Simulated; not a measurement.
Steps of a relaxation of C₃H₅Br, SMILES `C/C=C/Br` with RKS PBE0-D4/def2-TZVP.

```sh
$ dft run in.yaml --threads 4 --pin off --events-out ev --progress --plain --max-ram 10444MiB
```

```yaml
crystal:
  periodic: [false, false, false]
  atoms:
    - {symbol: C, position_ang: [-0.112991, 0.873933, -0.849879]}
    - {symbol: C, position_ang: [0.143962, -0.442695, -0.179691]}
    - {symbol: C, position_ang: [0.011416, -0.644361, 1.142059]}
    - {symbol: Br, position_ang: [0.335895, -2.310525, 1.985283]}
    - {symbol: H, position_ang: [0.788144, 1.224469, -1.397732]}
    - {symbol: H, position_ang: [-0.403641, 1.660908, -0.126157]}
    - {symbol: H, position_ang: [-0.923150, 0.784542, -1.605637]}
    - {symbol: H, position_ang: [0.458135, -1.286748, -0.818411]}
    - {symbol: H, position_ang: [-0.297760, 0.140466, 1.850174]}
basis:
  gaussian: {orbitals: def2-TZVP}
hamiltonian: {xc: pbe0, dispersion: d4}
relax: {f_tol: 0.005, max_steps: 150}
```

Positions (Å) and forces (eV/Å) along the path, 6 of 6 steps:

```xyz
9
step=1 energy=-73227.5551 eV
C    -0.113    0.874   -0.850   -0.052    0.253   -0.135
C     0.144   -0.443   -0.180    0.002   -0.398    0.728
C     0.011   -0.644    1.142   -0.021    0.459   -0.712
Br    0.336   -2.311    1.985   -0.052    0.287   -0.180
H     0.788    1.224   -1.398   -0.416   -0.194    0.296
H    -0.404    1.661   -0.126    0.143   -0.410   -0.330
H    -0.923    0.785   -1.606    0.384    0.009    0.389
H     0.458   -1.287   -0.818   -0.170    0.450    0.350
H    -0.298    0.140    1.850    0.182   -0.456   -0.407
9
step=2 energy=-73227.5977 eV
C    -0.113    0.868   -0.843   -0.012    0.087   -0.069
C     0.142   -0.442   -0.177    0.005   -0.108    0.130
C     0.010   -0.634    1.128    0.000    0.119   -0.126
Br    0.333   -2.292    1.964   -0.014    0.059   -0.017
H     0.782    1.215   -1.378   -0.127   -0.051    0.082
H    -0.403    1.642   -0.124    0.040   -0.117   -0.094
H    -0.914    0.776   -1.591    0.117    0.009    0.111
H     0.452   -1.278   -0.805   -0.051    0.135    0.082
H    -0.290    0.144    1.827    0.043   -0.133   -0.099
9
step=3 energy=-73227.6004 eV
C    -0.112    0.867   -0.842   -0.005    0.003   -0.003
C     0.142   -0.441   -0.177    0.006   -0.009    0.009
C     0.014   -0.631    1.125   -0.023   -0.001   -0.011
Br    0.333   -2.286    1.963    0.002   -0.002    0.005
H     0.779    1.212   -1.374    0.006    0.001    0.000
H    -0.402    1.636   -0.125   -0.003    0.004    0.005
H    -0.909    0.775   -1.587   -0.004   -0.002   -0.005
H     0.447   -1.273   -0.804    0.006    0.000   -0.010
H    -0.292    0.140    1.820    0.013    0.007    0.009
9
step=4 energy=-73227.6004 eV
C    -0.113    0.868   -0.842   -0.002   -0.011    0.002
C     0.142   -0.441   -0.177    0.006    0.004    0.002
C     0.014   -0.631    1.125   -0.027   -0.003   -0.008
Br    0.333   -2.286    1.963    0.003   -0.003    0.005
H     0.780    1.212   -1.373    0.004    0.004   -0.002
H    -0.403    1.637   -0.125   -0.003    0.002    0.006
H    -0.909    0.775   -1.587   -0.003    0.002   -0.006
H     0.446   -1.273   -0.805    0.005   -0.001   -0.003
H    -0.291    0.140    1.821    0.016    0.006    0.005
9
step=5 energy=-73227.6003 eV rejected
C    -0.114    0.867   -0.842    0.007   -0.015    0.009
C     0.140   -0.442   -0.177   -0.009    0.009   -0.012
C     0.010   -0.632    1.124    0.039    0.011    0.014
Br    0.331   -2.286    1.964   -0.003   -0.006    0.001
H     0.781    1.214   -1.368    0.006    0.007   -0.007
H    -0.409    1.635   -0.126   -0.003    0.004    0.006
H    -0.906    0.773   -1.591   -0.004    0.003   -0.006
H     0.446   -1.272   -0.806   -0.009   -0.009   -0.001
H    -0.280    0.143    1.822   -0.024   -0.004   -0.005
9
step=6 energy=-73227.6005 eV
C    -0.113    0.867   -0.842    0.000   -0.004    0.002
C     0.141   -0.442   -0.177    0.000    0.002   -0.001
C     0.013   -0.632    1.125   -0.003    0.000   -0.002
Br    0.333   -2.286    1.964    0.000    0.001    0.000
H     0.781    1.214   -1.369    0.001    0.001    0.000
H    -0.407    1.635   -0.124   -0.001    0.001    0.001
H    -0.907    0.775   -1.590    0.000    0.000   -0.002
H     0.444   -1.274   -0.806    0.000    0.000    0.000
H    -0.286    0.142    1.820    0.003    0.000    0.002
```

It took 17 s on 4 threads of an Arm Neoverse V1 on a shared host, with 0.41 GiB of host memory at the peak.
